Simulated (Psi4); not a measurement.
C$_{2}$H$_{4}$N, charge -1, singlet, at a GFN2-xTB geometry (a gas-phase anion, which may not be bound at this level).

Here is a job for Psi4.
```
memory 2 GB

molecule mol {
-1 1
  C    -0.160795   -0.431240    0.824969
  N    -0.046902    0.846065    0.038230
  C    -0.061193   -0.431578   -0.659590
  H     0.898577    1.261865    0.003894
  H    -0.963438   -0.593265   -1.266615
  H     0.877753   -0.710369    1.244313
  H     0.847354   -0.703781   -1.241476
}

set basis 6-31g*
set reference rks

energy('wb97m-v')
print_variables()
```

Q: What is the computed number of basis functions (WB97M-V/6-31G* (Psi4))?

A: 53

Q: What nuclear repulsion energy does WB97M-V/6-31G* give?

A: 68.6225 Eh

Q: Predict the total energy from WB97M-V/6-31G*.

A: -3623.2326 eV

A gas-phase anion may not be bound at this level; its values then depend on the basis.

Q: Roughly what does it cost on one core?

A: very roughly 80 core-seconds.
